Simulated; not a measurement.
Two structures of CH$_{7}$AlN$_{2}$, singlet, reached by relaxing down either side of one saddle point (PBE0-D4/def2-TZVP). Energies are electronic, without zero-point energy. Computed with an electronic-structure code (basis: def2-TZVPP and def2-QZVPP); correlated methods freeze the cores. Extrapolation: Hartree–Fock as exp(−7.88 √X), correlation as X^−2.97. First:

```
11
angstrom
Al -0.2390 -0.6095 1.1347
N -0.1202 -0.8807 -0.6109
C 0.1783 0.0597 -1.6670
N 0.0277 1.0063 1.8058
H 0.2531 1.8413 1.2915
H -0.5851 -1.8212 2.0883
H -0.2754 -1.8115 -0.9674
H -0.6377 0.1488 -2.3950
H 1.0887 -0.2026 -2.2204
H 0.3388 1.0567 -1.2489
H -0.0291 1.2127 2.7894
```

Second:

Al1  (-0.624, -0.362, 1.376)
N2  (0.513, -0.369, -0.278)
C3  (-0.063, 0.106, -1.542)
N4  (0.269, 0.886, 2.086)
H5  (1.106, 0.348, 0.165)
H6  (-1.767, -1.453, 1.222)
H7  (1.075, -1.200, -0.430)
H8  (-0.794, -0.616, -1.909)
H9  (0.700, 0.260, -2.307)
H10  (-0.571, 1.053, -1.358)
H11  (0.156, 1.347, 2.976)
(Å)

(1) Which bonds change from the first to the second?

(2) Give the saddle point's structure and its height above each. (An estimate is asked for; the value comes from the calculation.)

No T1 diagnostic of these runs exceeds 0.020.

## Answers

(1) CH₇AlN₂ ([CH3][NH][AlH][NH2]) → AlNH₂ ([NH][AlH]) + CH₅N ([CH3][NH2]) (still joined by a long Al–N bond); bonds formed: N2–H5; bonds broken: N4–H5; bonds weakened to dative contacts: Al1–N2.

(2) Computed: 2.444 eV above the first and 0.298 eV above the second (CCSD(T) at an estimated basis limit (MP2 extrapolated from triple and quadruple zeta, plus CCSD(T) − MP2 in triple zeta)).
```xyz
11
angstrom
Al -0.6950 -0.4965 1.3182
N 0.4257 -0.4142 -0.2652
C -0.0294 0.1262 -1.5417
N 0.2987 0.7765 1.8635
H 0.7938 0.4098 0.5470
H -1.8954 -1.5092 1.4695
H 1.1171 -1.1408 -0.4052
H -0.6299 -0.5943 -2.1037
H 0.8103 0.4377 -2.1686
H -0.6454 1.0080 -1.3532
H 0.4495 1.3967 2.6395
```

Labels in which every atom is bracketed show which atoms are joined, not bond orders.

For scale, one of the runs: CCSD(T)/def2-TZVPP, 233 basis functions, launched by `dft run in.yaml --threads 4 --pin off --events-out ev --progress --plain --max-ram 9574MiB`. Hardware: 4 CPU threads of an Intel Xeon, shared host. Wall time 89 s; peak host memory 4.2 GiB.
